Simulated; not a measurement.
Reactions of CH₈OSi₂, SMILES `OC([SiH3])[SiH3]`.

Computed with an electronic-structure code on PBE0-D4/def2-TZVP structures; ΔE is electronic, products minus reactants. CCSD(T)/CBS adds triple-zeta CCSD(T) − MP2 to the extrapolated MP2 energy (def2 sets, frozen cores). This one scheme is used for every species, atoms too. For atomizations the MP2-based limit and the directly extrapolated one differ by several kJ/mol either way, and by 10 to 25 for some Ge, Se and Sn compounds, so smaller differences from it don't rank the levels. DFT in def2-TZVPP. B3LYP here is the variant with VWN-RPA as its local correlation; programs differ in this. Open shells (•) are unrestricted, without spin–orbit coupling. Spin–orbit coupling would lower the free atoms: a little for C, O, Si. def2 core potentials past Kr. For Ga, In, Te outer-core shells are correlated without core-valence functions, so the limit isn't a true one: a few kJ/mol of doubt a bond, and 10 to 20 or more in all where bonds break to atoms. Scalar relativity is left out up to krypton. One conformer a species, not always the lowest.

| reaction | PBE-D4 (kJ/mol) | B3LYP-D4 (kJ/mol) | PBE0-D4 (kJ/mol) |
| --- | --- | --- | --- |
| `OC([SiH3])[SiH3]` → `[SiH3]CO[SiH3]` | -84 | -100 | -89 |
| `OC([SiH3])[SiH3]` + CH₃OH → `COC(O)[SiH3]` + SiH₄ | 32 | 28 | 34 |
| `OC([SiH3])[SiH3]` → `CO[SiH2][SiH3]` | -109 | -116 | -113 |
| `OC([SiH3])[SiH3]` + silanol → `OC([SiH3])O[SiH3]` + SiH₄ | 39 | 35 | 42 |
| `OC([SiH3])[SiH3]` → C• + 8 H• + O• + 2 Si• | 3877 | 3873 | 3838 |
| `OC([SiH3])[SiH3]` + `[GaH3]` → `[SiH3][CH]([SiH3])[GaH2]` + H₂O | -136 | -134 | -143 |
| `OC([SiH3])[SiH3]` + H₂Te → `[SiH3]C([SiH3])[TeH]` + H₂O | -91 | -89 | -95 |
| `OC([SiH3])[SiH3]` + `[OH][In]([OH])[OH]` → `O[SiH2]C(O)[SiH3]` + `[OH][InH][OH]` | -74 | -82 | -82 |
| `OC([SiH3])[SiH3]` → `C[SiH2][SiH2]O` | -199 | -199 | -203 |
| `OC([SiH3])[SiH3]` → `C[SiH](O)[SiH3]` | -207 | -208 | -212 |

Task: Give the CCSD(T)/CBS values in the same order. (An estimate is asked.)

Result: Computed: -98, 35, -112, 45, 3885, -157, -112, -77, -203, -212 kJ/mol.

Largest T1 diagnostic: 0.017, for `[OH][In]([OH])[OH]`.

Wall-clock times of runs on species here (3 to 13 atoms): PBE-D4/def2-TZVPP single point (18 runs), 0.25 to 3.9 s each; B3LYP-D4/def2-TZVPP single point (18 runs), 0.25 to 9 s each; PBE0-D4/def2-TZVP relaxation (18 runs), 0.8 s to 2.4 min each; PBE0-D4/def2-TZVP vibrational analysis (15 runs), 0.8 s to 4.6 min each. They ran on 2 to 4 threads of various Arm Neoverse and Intel Xeon processors (where recorded). Some hosts were shared, and the program was a development build.
